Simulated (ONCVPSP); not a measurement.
Pr: ONCV pseudisation with PBE, scalar-relativistic reference atom.

```
Element                 : praseodymium
Generator               : ONCVPSP 4.0.1
Type                    : optimised norm-conserving Vanderbilt (ONCV)
Functional              : PBE
Relativity              : scalar-relativistic
Frozen core             : [Kr] 4d10
Valence charge          : 13
Reference configuration : 4f3 5s2 5p6 5d1 6s1
Partial waves           : 5s+6s: rc 2.60 bohr, ncon 3, nbas 6, qcut 4.3 1/bohr, 2 projectors; 5p: rc 1.95 bohr, ncon 4, nbas 8, qcut 4.4 1/bohr, 3 projectors, debl 2.5 Ha; 5d: rc 3.25 bohr, ncon 4, nbas 9, qcut 4.7 1/bohr, 2 projectors, debl 2.4 Ha; 4f: rc 1.55 bohr, ncon 5, nbas 9, qcut 9.7 1/bohr, 3 projectors, debl 3 Ha
Local potential         : polynomial inside 1.45 bohr (lpopt 5, dvloc0 0 Ha)
Core correction         : polynomial model core, fcfact 0.5
```

All-electron outer shells of the reference configuration (PBE, scalar-relativistic, ld1.x):

| shell | level (eV) | outermost node (bohr) | outermost maximum (bohr) |
| --- | --- | --- | --- |
| 4d | -109.48 | 0.30 | 0.64 |
| 5s | -37.86 | 0.74 | 1.35 |
| 5p | -20.38 | 0.79 | 1.54 |
| 6s | -3.04 | 1.82 | 3.95 |
| 5d | -1.37 | 0.91 | 2.33 |
| 4f | -0.21 | – | 0.69 |

**Question.** Does the generator finish with these settings?

**Answer.** No. ONCVPSP 4.0.1 stopped with "sratom123: lschfb convergence ERROR n,l,iter= 4 3 4": the all-electron bound-state solver failed for one shell.

Run time: the ONCVPSP run behind this lasted 0.04 s of wall time on one thread (processor not recorded).
